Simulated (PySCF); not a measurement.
C3H5, charge +1, singlet, at a GFN2-xTB geometry (a state made from the parent by changing its charge); CCSD/6-31G (PySCF).

A correct input:

PySCF was given this input:
```python
from pyscf import gto, scf, cc

mol = gto.M(
    atom='''
C     1.336129   -0.092152    0.221863
C     0.099879   -0.009143    0.014878
C    -1.262775    0.073359   -0.214532
H     1.854680   -1.016558    0.466143
H     2.036229    0.737933    0.185093
H    -1.530361    1.143100   -0.232906
H    -1.560382   -0.358419   -1.174212
H    -1.839570   -0.338437    0.622630
''',
    basis='6-31g',
    charge=1,
    spin=0,
    verbose=4,
)

mf = scf.RHF(mol)
mf.kernel()

mycc = cc.CCSD(mf)
mycc.kernel()
print('E(CCSD) = %.10f' % mycc.e_tot)
```

It converges to -116.40642 Eh.

Edit:
```diff
     atom='''
-C     1.336129   -0.092152    0.221863
-C     0.099879   -0.009143    0.014878
-C    -1.262775    0.073359   -0.214532
-H     1.854680   -1.016558    0.466143
-H     2.036229    0.737933    0.185093
-H    -1.530361    1.143100   -0.232906
-H    -1.560382   -0.358419   -1.174212
-H    -1.839570   -0.338437    0.622630
+C     1.33612947   -0.09215189    0.22186329
+C     0,09987937   -0.00914349    0.01487756
+C    -1.26277477    0.07335898   -0.21453221
+H     1.85467992   -1.01655843    0.46614325
+H     2.03622861    0.73793314    0.18509277
+H    -1.53036133    1.14309954   -0.23290618
+H    -1.56038198   -0.35841862   -1.17421183
+H    -1.83956968   -0.33843734    0.62263019
 ''',
```

Question: What happens when this is run?

Answer: A coordinate of atom 2 has a decimal comma. The run ends without an error, but with the wrong result: -115.95935 Eh against -116.40642 Eh for the correct input (280.5 kcal/mol). Signs: nuclear repulsion 28.60 Eh in place of 65.24 Eh.

Edit:
```diff
     atom='''
-C     1.336129   -0.092152    0.221863
-C     0.099879   -0.009143    0.014878
-C    -1.262775    0.073359   -0.214532
-H     1.854680   -1.016558    0.466143
-H     2.036229    0.737933    0.185093
-H    -1.530361    1.143100   -0.232906
-H    -1.560382   -0.358419   -1.174212
-H    -1.839570   -0.338437    0.622630
+C     1.33612947   -0.09215189    0.22186329
+C     0.09987937   -0.00914349    0.01487756
+C     0.09987937   -0.00914349    0.01487756
+C    -1.26277477    0.07335898   -0.21453221
+H     1.85467992   -1.01655843    0.46614325
+H     2.03622861    0.73793314    0.18509277
+H    -1.53036133    1.14309954   -0.23290618
+H    -1.56038198   -0.35841862   -1.17421183
+H    -1.83956968   -0.33843734    0.62263019
 ''',
```

Question: Predict the outcome of the edited job.

Answer: The line of atom 2 was pasted twice. The program stops before any SCF cycle: `RuntimeError: Ill geometry`.

Edit:
```diff
 mf = scf.RHF(mol)
+mf.max_cycles = 200
+mf.conv_tol = 1e-2
 mf.kernel()
```

Question: Predict the outcome of the edited job.

Answer: mf.max_cycles is no attribute (max_cycle is), and conv_tol is loose. The run ends without an error and gives nearly the same energy, 70.7 µEh from the correct input's -116.40642 Eh.

Edit:
```diff
 mf = scf.RHF(mol)
-mf.kernel()
```

Question: What does the program do after this edit?

Answer: The SCF wasn't run ahead of the correlated step. The program accepts it and gives the same energy as the correct input, -116.40642 Eh, so here the slip does no harm.
